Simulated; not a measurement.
Trial structure: C3H10Al2 (intended: SMILES C[C](C)([AlH2])[AlH2]), positions of C2 and Al4 exchanged.

```xyz
15

C      0.2175    -0.1462     1.5407
C      1.6788     0.5877    -0.8728
C     -0.4286    -1.4004    -0.5460
Al    -0.0071    -0.0427     0.0278
Al    -1.4210     1.3350    -0.3622
H      1.0144    -0.8874     1.7661
H      0.5231     0.8359     1.9621
H     -0.7146    -0.4716     2.0512
H     -0.5929    -1.3310    -1.6432
H      0.3569    -2.1636    -0.3570
H     -1.3721    -1.7472    -0.0720
H      3.0096    -0.2866    -0.7593
H      1.6888     1.9572    -1.6942
H     -2.7442     0.9158    -1.1507
H     -1.2086     2.8452     0.1097
```
Charge 0, spin multiplicity 1.

Q: Describe the outcome of relaxing it with PBE0/def2-TZVP, restricted as run.

A: After 43 energy evaluations the energy has fallen by 378.0 kcal/mol and it rearranges, SMILES [CH3][Al]([CH3])[CH2][AlH2]. Against the start: No longer counted as bonds: Al4–Al5 (2.01 → 3.33 Å). Newly counted as bonds: C2–Al5 (3.23 → 1.93 Å), C2–H12 (1.60 → 1.10 Å), C2–H13 (1.60 → 1.10 Å). The end point (C1): very flat minimum (lowest mode 18 cm⁻¹; its symmetry is not resolved).

Final geometry:
```xyz
15

C      0.4247    -0.3631     2.1674
C      0.6512     1.0979    -0.8824
C     -0.3132    -2.1353    -0.6280
Al     0.2606    -0.4649     0.2185
Al    -0.7807     2.3424    -1.2387
H      1.0288    -1.1877     2.5606
H      0.8673     0.5728     2.5172
H     -0.5596    -0.4566     2.6412
H     -0.6736    -1.9949    -1.6505
H      0.5225    -2.8435    -0.6777
H     -1.1022    -2.6332    -0.0555
H      1.0116     0.7203    -1.8480
H      1.4528     1.6497    -0.3749
H     -1.7378     2.1320    -2.4926
H     -1.0524     3.5644    -0.2564
```

The intended structure (SMILES C[C](C)([AlH2])[AlH2]) lies 34.8 kcal/mol higher at this level. Bonds are judged by distance (1.2 times the sum of covalent radii, 1.32 for bridging hydrogen, 1.5 where pieces are held stiffly; atoms across a flat four-ring of two O, N, S or halogen bridges, and doubly bridged s-block atoms, are not joined).
